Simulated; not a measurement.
The barium ion Ba4+, configuration [Kr] 4d10 5s2 5p4. All-electron calculation, scalar-relativistic Kohn-Sham, PBE, spin-polarised, spherical densities, finite nucleus; open shells are filled with parallel spins first (spin-orbit coupling, left out, can overturn this in heavy ions); Fermi nuclear charge, rms radius 4.8378 fm. Program: a radial shooting solver on a logarithmic mesh with Libxc functionals.

Unscreened Slater integrals over Kohn-Sham orbitals (hartree). They are taken over the spin-up orbitals. Empty in this configuration: 4f.

integral      value
F0(5p,5p)   0.50663
F2(5p,5p)   0.27686
F0(5p,5s)   0.53482
G1(5p,5s)   0.36269
F0(5p,4d)   0.62583
F2(5p,4d)   0.18749
G1(5p,4d)  0.055954
G3(5p,4d)  0.054168
F0(5p,4f)   0.57715
F2(5p,4f)   0.23426
G2(5p,4f)   0.14904
G4(5p,4f)   0.11168
F0(5s,5s)   0.57032
F0(5s,4d)   0.69177
G2(5s,4d)  0.081665
F0(5s,4f)   0.62810
G3(5s,4f)   0.15636
F0(4d,4d)    1.1291
F2(4d,4d)   0.57481
F4(4d,4d)   0.38381
F0(4d,4f)   0.90420
F2(4d,4f)   0.41536
F4(4d,4f)   0.26064
G1(4d,4f)   0.48963
G3(4d,4f)   0.30133
G5(4d,4f)   0.21139
F0(4f,4f)   0.76506
F2(4f,4f)   0.35388
F4(4f,4f)   0.21993
F6(4f,4f)   0.15761

Derived for the open shells (J is the average intra-shell exchange parameter used in DFT+U). 5p: J = F2/5 = 0.05537 hartree.

The calculation behind this took 0.21 s of wall time on one thread (processor not recorded).
